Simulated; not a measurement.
A set of 12 reactions (redistribution), with CCSD(T)/CBS values in kJ/mol:

```csv
reaction,ΔE
`C1[SiH2]N[SiH2]1` + `O[SiH2]CCl` → `Cl[SiH]1C[SiH2]N1` + `C[SiH2]O`,-188.4
`[BH2][InH][F]` + `FC/C=C/[SiH3]` → `[BH2][InH][CH2]F` + `F/C=C/[SiH3]`,166.1
`C[Si](C)(C)N` + `CB[SiH2]O` → `C[SiH](C)C` + `CB(N)[SiH2]O`,-86.5
`C[SiH](Cl)I` + `[O]=[Nb]([OH])([Cl])[Cl]` → `C[SiH](O)I` + `[O]=[Nb]([Cl])([Cl])[Cl]`,-16.1
`O[SiH2]I` + `F[SiH2]C1C[SiH2]1` → `O[SiH](I)[SiH2]F` + `C1C[SiH2]1`,36.7
`[CH3][GeH]([F])[SH]` + `NCB1C=N1` → `N[CH2][GeH]([F])[SH]` + `CB1C=N1`,0.4
`C=NBC` + `[SiH3]CN[SiH2]Cl` → `CBNC[SiH3]` + `C=N[SiH2]Cl`,-23.7
`CCB(O)CC` + `Cl[BH][ZnH]` → `CCB(O)BCl` + `C[CH2][ZnH]`,29.8
`F[CH](F)[GeH3]` + `[CH3][GeH2][AlH][Cl]` → `[Cl][AlH][GeH3]` + `[CH3][GeH2][CH](F)F`,-6.9
`[CH3][AlH][NH][SiH2]C` + `O[SiH2][SiH2][SnH3]` → `[CH3][AlH][SiH2][SnH3]` + `C[SiH2]N[SiH2]O`,18.7
`CO[SiH](Cl)OC` + `[CH3][InH][CH3]` → `CO[SiH](C)Cl` + `C[O][InH][CH3]`,39.1
`[Cl][Sn][Cl]` + `C[N](C)[Ga]([NH2])[NH2]` → `C[N](C)[Sn][Cl]` + `[NH2][Ga]([NH2])[Cl]`,-21.2
```

Computed with an electronic-structure code on PBE0-D4/def2-TZVP structures; ΔE is electronic, products minus reactants. CCSD(T)/CBS is the MP2 limit (def2-TZVPP, def2-QZVPP) plus CCSD(T) − MP2 in def2-TZVPP, frozen cores. This one scheme is used for every species. Double bonds are as drawn, so ΔE can hold a change between cis and trans. DFT in def2-TZVPP. B3LYP here is the variant with VWN-RPA as its local correlation; programs differ in this. def2 core potentials past Kr. For Ga, Ge, I, In, Nb, Sn outer-core shells are correlated without core-valence functions, which leaves a few kJ/mol of doubt a bond. Scalar relativity is left out up to krypton. Each species was taken in one conformer, which may not be the lowest.

Problem. Give the mean, mean absolute and largest difference (level minus CCSD(T)/CBS, kJ/mol) for: PBE-D4, r2SCAN-D4, PBE0-D4, ωB97X-V, ωB97M-V, B2PLYP, PBE, PBE0, B3LYP, MP2/def2-TZVPP, HF/def2-QZVPP, MP2/def2-QZVPP, SCS-MP2/def2-QZVPP, MP2/CBS(def2). (Estimate.)

Solution. The calculation gave: 
| level | mean | mean absolute | largest |
| --- | --- | --- | --- |
| PBE-D4 | -2.5 | 7.1 | -17.5 |
| r2SCAN-D4 | -1.0 | 3.6 | 9.2 |
| PBE0-D4 | -1.3 | 3.8 | -12.4 |
| ωB97X-V | 0.4 | 2.4 | 7.2 |
| ωB97M-V | 0.7 | 2.8 | -9.6 |
| B2PLYP | -0.7 | 2.0 | -4.0 |
| PBE | -2.8 | 7.2 | -18.7 |
| PBE0 | -1.6 | 4.1 | -13.4 |
| B3LYP | -0.4 | 3.6 | -9.3 |
| MP2/def2-TZVPP | -1.1 | 3.8 | -8.5 |
| HF/def2-QZVPP | 3.1 | 6.9 | 17.6 |
| MP2/def2-QZVPP | -0.4 | 3.3 | -8.1 |
| SCS-MP2/def2-QZVPP | 0.4 | 2.3 | 6.3 |
| MP2/CBS(def2) | -0.2 | 3.2 | 7.4 |

The largest T1 diagnostic in the set is 0.021, for `[O]=[Nb]([OH])([Cl])[Cl]` (customary mark 0.02).

CCSD(T)/CBS is a level of theory with its own doubt, and the functionals carry their triple-zeta basis error, so these figures describe this set and don't rank the functionals.

Wall times of runs on species here (3 to 17 atoms): PBE-D4/def2-TZVPP single point (48 runs), 1.2 to 23 s each on 2 to 8 threads, plus one NVIDIA H100 GPU for 3 of the runs; r2SCAN-D4/def2-TZVPP single point (48 runs), 1.9 to 20 s each on 2 to 8 threads, plus one NVIDIA H100 GPU for 3 of the runs; wB97X-V/def2-TZVPP single point (48 runs), 3.2 to 20 s each on 2 to 8 threads, plus one NVIDIA H100 GPU for 3 of the runs; MP2/def2-QZVPP single point (44 runs), 4.6 to 92 s each on 2 to 8 threads, plus one NVIDIA H100 GPU for 4 of the runs; CCSD(T)/def2-QZVPP single point (2 runs), 12 s to 2.1 min each on one NVIDIA H100 GPU, with 2 threads; PBE0-D4/def2-TZVP vibrational analysis (34 runs), 18 s to 5.9 min each on 2 to 8 threads, plus one NVIDIA H100 GPU for one of the runs. They ran on various AMD EPYC, Arm Neoverse and Intel Xeon processors (where recorded). Some hosts and some GPUs were shared, so the times are rough. The program was a development build.
